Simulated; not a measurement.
Consider the ligand exchange at a Ge–C bond: `[SH][GeH2][CH](Cl)Cl` + PH₃ → `[PH2][GeH2][SH]` + `ClCCl`.

Calculated with an electronic-structure code (gas phase, PBE0-D4/def2-TZVP geometries, no zero-point term in ΔE). CCSD(T)/CBS adds triple-zeta CCSD(T) − MP2 to the extrapolated MP2 energy (def2 sets, frozen cores). This one scheme is used for every species. DFT in def2-TZVPP. B3LYP here is the variant with VWN-RPA as its local correlation; programs differ in this. For Ge outer-core shells are correlated without core-valence functions, which leaves a few kJ/mol of doubt a bond. Scalar relativity is left out up to krypton. Each species was taken in one conformer, which may not be the lowest.

`[SH][GeH2][CH](Cl)Cl`:

Cartesian coordinates in Å:
```
S 1.545 -1.139 1.294
Ge 0.270 -0.783 -0.469
C -0.938 0.753 -0.106
Cl 0.035 2.203 0.209
Cl -2.032 0.396 1.233
H 2.153 0.055 1.198
H -0.573 -2.047 -0.675
H 1.098 -0.418 -1.711
H -1.558 0.981 -0.972
```

PH₃:

```xyz
4

P     0.001    0.554    0.175
H    -1.179   -0.233    0.102
H     0.734   -0.468    0.835
H     0.444    0.147   -1.112
```

`[PH2][GeH2][SH]`:

Z-matrix (Å, degrees):
```
Ge
S 1 2.228
P 1 2.319 2 114.5
H 1 1.536 2 104.2 3 -119.7
H 1 1.539 2 110.0 3 122.2
H 2 1.343 1 94.4 3 -61.0
H 3 1.421 1 93.1 2 53.0
H 3 1.420 1 93.2 2 -40.5
```

`ClCCl`:

Cartesian coordinates in Å:
```
Cl 1.298 1.061 -0.183
C 0.019 -0.124 0.073
Cl -1.513 0.353 -0.657
H 0.330 -1.061 -0.376
H -0.135 -0.229 1.143
```

**Question.** Is it downhill or uphill in electronic energy at CCSD(T)/CBS, and by how much? (Estimate.)

**Answer.** Computed: Downhill: ΔE = -0.43 eV.

**Question.** What do these levels give: r2SCAN-D4, PBE0-D4, B3LYP-D4, B2PLYP, PBE, r2SCAN, B3LYP, CCSD/def2-TZVPP, SCS-MP2/def2-QZVPP, HF/CBS(def2), MP2/CBS(def2), CCSD/CBS(def2)? (Best estimate.)

**Answer.** The program gave: r2SCAN-D4 -0.51, PBE0-D4 -0.53, B3LYP-D4 -0.48, B2PLYP -0.50, PBE -0.57, r2SCAN -0.52, B3LYP -0.56, CCSD/def2-TZVPP -0.44, SCS-MP2/def2-QZVPP -0.42, HF/CBS(def2) -0.57, MP2/CBS(def2) -0.40, CCSD/CBS(def2) -0.45 eV.

Largest T1 diagnostic among the species: 0.013.

The D4 term adds +0.09 eV with B3LYP and +0.05 eV with PBE0; it sums over pairs of atoms, weighted by their polarisabilities, and B3LYP, whose exchange is more repulsive, gets the larger term. In def2-TZVPP, CCSD(T) changes the Hartree–Fock value by +0.14 eV (the triples alone add +0.02 eV) and MP2 changes it by +0.17 eV.

Wall times of runs on species here (4 to 9 atoms): PBE0-D4/def2-TZVPP single point (4 runs), 0.65 to 6 s each; B3LYP-D4/def2-TZVPP single point (4 runs), 0.85 to 9 s each; PBE0-D4/def2-TZVP vibrational analysis (3 runs), 8.5 s to 2.4 min each; CCSD(T)/def2-QZVPP single point (2 runs), 10 to 24 s each; MP2/def2-QZVPP single point (2 runs), 28 to 35 s each; CCSD(T)/def2-TZVPP single point (4 runs), 1 s to 5.6 min each. They ran on 2 to 4 threads of Arm Neoverse N1 or Arm Neoverse V1 (where recorded). Some hosts were shared, and the program was a development build.
